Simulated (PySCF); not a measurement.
[Ra(amd)]+ at several levels of theory

Computed with PySCF 2.14.0 (density fitting, no spin-orbit coupling) at the geometry relaxed with BP86:

```xyz
7
[Ra(amd)]+ (singlet)
Ra    0.0000    0.0000   -0.2180
N     1.1593    0.0000    2.1137
N    -1.1593    0.0000    2.1137
C     0.0000    0.0000    2.7862
H     0.0000    0.0000    3.9018
H     1.9827    0.0000    2.7245
H    -1.9827    0.0000    2.7245
```

```tsv
level	basis	state	HOMO (eV)	gap (eV)	charge on Ra1 (e)	dipole about the centre of mass (D)	largest force component (eV/Å)
BP86	Ra CRENBL with ECP78, N def2-SVP, C def2-SVP, H def2-SVP	singlet	-8.87	2.98	1.35	2.79	0.01
B3LYP	the same	singlet	-9.65	3.95	1.39	3.06	0.50
PBE	the same	singlet	-8.80	2.77	1.34	2.74	0.11
HF	the same	singlet	-12.58	8.92	1.59	3.65	1.53
BP86	Ra CRENBL with ECP78, N def2-TZVP, C def2-TZVP, H def2-TZVP	singlet	-9.06	3.13	1.54	2.97	0.37
BP86	Ra cc-pVDZ-X2C, N x2c-SVPall, C x2c-SVPall, H x2c-SVPall	singlet	-8.95	2.86	1.22	2.65	0.19
```

Charges are Mulliken's, which hang on the basis. The relaxation used the grid (50, 194), these runs (75, 302) or, all-electron (x2c bases, spin-free X2C Hamiltonian), (99, 590).

Question: What does PBE0 with Ra CRENBL with ECP78, N def2-SVP, C def2-SVP, H def2-SVP give here?

Answer: state singlet, HOMO (eV) -9.90, gap (eV) 4.49, charge on Ra1 (e) 1.42, dipole about the centre of mass (D) 3.13, largest force component (eV/Å) 0.55. Time: 4.9 s on 2 threads of Intel(R) Xeon(R) Platinum 8488C (Sapphire Rapids), on a shared host, from an already converged density.

In the first row's basis the gap widens with exact exchange: 2.8 to 3.0 eV for PBE, BP86 (none); 3.9 to 4.5 eV for B3LYP, PBE0 (a fixed share); 8.9 eV for Hartree–Fock (rising or full at long range).

No frequency check is given that shows the relaxed geometry to be a minimum.
